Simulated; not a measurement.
Reactions of CH$_{4}$ClGeN (`N=[C](Cl)[GeH3]`).

Computed with an electronic-structure code on PBE0-D4/def2-TZVP structures; ΔE is electronic, products minus reactants. CBS: MP2 limit from def2 TZ/QZ plus the TZ coupled-cluster correction, frozen cores. This one scheme is used for every species. For Ge outer-core shells are correlated without core-valence functions, which leaves a few kJ/mol of doubt a bond. Scalar relativity is left out up to krypton. Each species was taken in one conformer, which may not be the lowest.

(1) Order these by ΔE at CCSD(T)/CBS, lowest first. (An estimate is asked.)
A. `N=[C](Cl)[GeH3]` + H₂S → `N=[C](S)[GeH3]` + HCl
B. `N=[C](Cl)[GeH3]` + `F[SiH](F)S` → `F[SiH](F)[S][GeH3]` + `N=CCl`
C. `N=[C](Cl)[GeH3]` + `[F][GeH2][O][SiH3]` → `[F][GeH2][O][GeH3]` + `N=C([SiH3])Cl`
D. `N=[C](Cl)[GeH3]` + `[OH][Ge]([OH])([OH])[SiH3]` → `[OH][Ge]([OH])([SiH3])[GeH3]` + `N=C(O)Cl`

Largest T1 diagnostic: 0.013, for `N=[C](S)[GeH3]`.

Answers

(1) B (-0.67 eV), A (-0.17 eV), D (+0.36 eV), C (+0.50 eV).

Wall-clock times of runs on species here: PBE0-D4/def2-TZVP vibrational analysis (8 runs), 1.5 s to 4.1 min each. They ran on 2 to 4 threads of various Arm Neoverse and Intel Xeon processors (where recorded). Some shared hosts; development build.
